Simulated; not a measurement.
`[CH3][SnH]([AlH2])[SiH3]` + `BN=C=C` → `[BH2][SnH]([CH3])[SiH3]` + `C=C=[N][AlH2]`  (redistribution)

Isolated molecules relaxed with PBE0-D4/def2-TZVP; ΔE leaves out vibrations. CCSD(T)/CBS is the MP2 limit (def2-TZVPP, def2-QZVPP) plus CCSD(T) − MP2 in def2-TZVPP, frozen cores. Functionals use def2-TZVPP. Elements past krypton have def2 core potentials. For Sn outer-core shells are correlated without core-valence functions, which leaves a few kJ/mol of doubt a bond.

`[CH3][SnH]([AlH2])[SiH3]`:

Cartesian coordinates in Å:
```
C -1.941 -0.850 0.001
Sn 0.043 -0.256 -0.602
Al 0.212 2.275 -1.389
Si 1.622 -0.709 1.379
H -1.927 -1.885 0.341
H -2.288 -0.210 0.813
H -2.629 -0.759 -0.840
H 0.533 -1.328 -1.854
H 1.448 2.776 -2.252
H -0.902 3.329 -0.968
H 3.036 -0.427 1.010
H 1.527 -2.124 1.832
H 1.266 0.167 2.530
```

`BN=C=C`:

```xyz
8

B     1.869    0.530    0.019
N     0.544    0.154    0.006
C    -0.606   -0.172   -0.006
C    -1.865   -0.529   -0.019
H     2.700   -0.304   -0.182
H     2.135    1.675    0.231
H    -2.137   -1.558   -0.208
H    -2.640    0.204    0.160
```

`[BH2][SnH]([CH3])[SiH3]`:

```xyz
13

B     1.233    0.404    1.966
Sn   -0.433    0.244    0.484
C    -1.073   -1.777    0.113
Si    0.422    1.214   -1.745
H     2.025   -0.482    2.095
H     1.392    1.399    2.608
H    -1.807    1.166    0.938
H    -1.825   -1.791   -0.676
H    -0.220   -2.382   -0.196
H    -1.502   -2.204    1.019
H    -0.646    1.146   -2.780
H     1.590    0.430   -2.232
H     0.844    2.633   -1.595
```

`C=C=[N][AlH2]`:

Cartesian coordinates in Å:
```
C -0.572 1.502 1.390
C -0.219 0.573 0.530
N 0.103 -0.272 -0.253
Al 0.580 -1.522 -1.409
H -0.141 1.514 2.381
H -1.294 2.254 1.107
H 1.639 -2.580 -0.916
H -0.095 -1.470 -2.831
```

CCSD(T)/CBS gives +0.58 eV.

(1) Another level gave +0.44 eV. Which?
A. HF/def2-TZVPP
B. PBE0/def2-TZVPP
C. ωB97X-V/def2-TZVPP
D. r2SCAN/def2-TZVPP

Largest T1 diagnostic among the species: 0.017.

Results:

(1) A. HF/def2-TZVPP 0.44, r2SCAN 0.68, ωB97X-V 0.56, PBE0 0.74 eV.

From PBE to PBE0 (25 % exact exchange), in def2-TZVPP and without D4, ΔE moves by −0.07 eV. In def2-TZVPP, CCSD(T) changes the Hartree–Fock value by +0.12 eV (the triples alone add +0.03 eV) and MP2 changes it by +0.08 eV.

CCSD(T)/CBS has its own doubt, a few kJ/mol and more with outer-core shells, so smaller differences from it don't rank the levels.

Wall-clock times of runs on species here (8 to 13 atoms): PBE0-D4/def2-TZVPP single point (4 runs), 1.6 to 3.3 s each; wB97X-V/def2-TZVPP single point (4 runs), 4.8 to 8 s each; MP2/def2-QZVPP single point (4 runs), 9.5 to 24 s each; PBE0-D4/def2-TZVP relaxation (4 runs), 13 to 50 s each; PBE0-D4/def2-TZVP vibrational analysis (3 runs), 59 s to 3.9 min each; CCSD(T)/def2-TZVPP single point (4 runs), 27 s to 2.8 min each. They ran on 2 to 4 threads of various Arm Neoverse and Intel Xeon processors (where recorded). Some hosts were shared with other jobs. The program was a development build.
